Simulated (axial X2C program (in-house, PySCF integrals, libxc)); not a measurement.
Low determinants of LvC at the PBE0 level, two-component

All values were computed with an axial X2C code built on PySCF integrals. Two-component (2c) means X2C with spin–orbit coupling and atomic mean-field two-electron Coulomb and Gaunt terms. Basis: Lv dyall-cv3z [14s16p11d8f1g], C dyall-v3z [7s6p2d1f] (cores contracted in-house); Gaussian nuclei, density fitting, unrestricted open shells. Masses: Lv 293 u (mass number), C 12.000 u.

Search at 2.204 Å (vertical energies from the lowest determinant):

| ΔE (eV) | state | electrons beyond evenly filled partner blocks | electrons in ±ω = 1/2, 3/2, 5/2, 7/2 |
| --- | --- | --- | --- |
| 0.00 | Ω = 0 | none | 66 36 16 4 |
| 0.58 | Ω = 1 | ω = -1/2, ω = 3/2 | 67 35 16 4 |
| 0.79 | Ω = 1 | 2 × ω = 1/2 | 66 36 16 4 |
| 1.01 | Ω = 3 | 2 × ω = 3/2 | 66 36 16 4 |
| 1.16 | Ω = 2 | ω = 1/2, ω = 3/2 | 67 35 16 4 |
| 1.80 | Ω = 2 | 2 × ω = -1/2, 2 × ω = 3/2 | 66 36 16 4 |
| 1.81 | Ω = 2 | ω = 1/2, ω = 3/2 | 65 37 16 4 |

Lowest determinant, Ω = 0 (closed shell): Re = 2.198 Å, ωe = 563.2 cm⁻¹.

The determinant in row 2 of the search, Ω = 1 (⟨Sz⟩ = 0.98, ⟨Lz⟩ = 0.02 at PBE0), was followed along the bond at PBE0; measured from the minimum of the lowest determinant it gives:

Te = 0.345 eV (2783 cm⁻¹), Re = 2.412 Å, ωe = 437.5 cm⁻¹.

Task: Compare the bond of the determinant in row 2 with that of the lowest one.

Result: At PBE0 its Re is 0.214 Å longer and its force constant, which goes as ωe², is 0.60 times that of the lowest determinant. T0 ≈ Te + Δωe/2 = 2783 + (-63) = 2720 cm⁻¹.

The search compares states at one distance, so a state with another bond length can lie lower; it is not exhaustive and yields mostly the lowest determinant of each block pattern, so other components and higher states of one pattern are missing. These are energies of single determinants, not of spin-adapted states; PBE0 term energies can be off by some tenths of an eV, and the functional has no current term. Open-shell Ω = 0 determinants with evenly filled partner blocks cannot be reached by this program, so the Ω shown need not be the lowest component.

Time and hardware: 3 timed runs behind this (inputs of 2 atoms) needed 13 to 90 s of wall time each, on one thread of Arm Neoverse N1. The hosts were shared with other jobs, which can slow a run.
